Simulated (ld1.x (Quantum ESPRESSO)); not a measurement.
# Ra: what ld1.x (Quantum ESPRESSO) 7.5 does with a changed input

Command:

```bash
ld1.x < Ra.in > Ra.out
```

Input:

```
&input
   title='Ra', zed=88., rel=1, dft='PBESOL', iswitch=3,
   config='[Rn] 6d0 7s2 7p0',
   nld=3, rlderiv=4.70, eminld=-5.0, emaxld=5.0, deld=0.02
 /
 &inputp
   pseudotype=3, lpaw=.true., tm=.true., lloc=0, rcloc=2.50,
   nlcc=.true., new_core_ps=.true., rcore=1.90,
   which_augfun='PSQ', rmatch_augfun_nc=.true.,
   file_pseudopw='Ra.UPF', file_wfcaegen='ae.wfc', file_wfcncgen='nc.wfc', file_beta='beta', file_chi='chi', file_wfcusgen='us.wfc'
 /
6
6S  1  0   2.00   0.00  2.65  3.00  0.0
7S  2  0   2.00   0.00  2.65  3.00  0.0
6P  2  1   6.00   0.00  3.95  4.35  0.0
7P  3  1   0.00   0.00  3.95  4.35  0.0
6D  3  2   0.00   0.00  3.15  3.80  0.0
6D  3  2   0.00   0.70  3.15  3.80  0.0
 &test
   configts(1)='6s2 6p6 6d0 7s2 7p0'
 /
```

This is an input that runs to its end, with one change: lloc set to 0 without reordering the list of waves. The unchanged file is no sound one. The ghost test of this file was not conclusive. Its overlap operator is not positive definite in a basis up to 400 Ry (lowest eigenvalue p -0.58), so the file is unfit for use: the generalised eigenproblem breaks down once the basis is large enough, and its test numbers describe a broken file.

Question: How does the run end?

Answer: The program refuses the input: "ld1_readin: only one local channel".

```
Program LD1 v.7.5

 %%%%%%%%%%%%%%%%%%%%%%%%%%%%%%%%%%%%%%%%%%%%%%%%%%%%%%%%%%%%%%%%%%%%%%%%%%%%%%
     Error in routine ld1_readin (1):
     only one local channel
 %%%%%%%%%%%%%%%%%%%%%%%%%%%%%%%%%%%%%%%%%%%%%%%%%%%%%%%%%%%%%%%%%%%%%%%%%%%%%%

     stopping ...
```
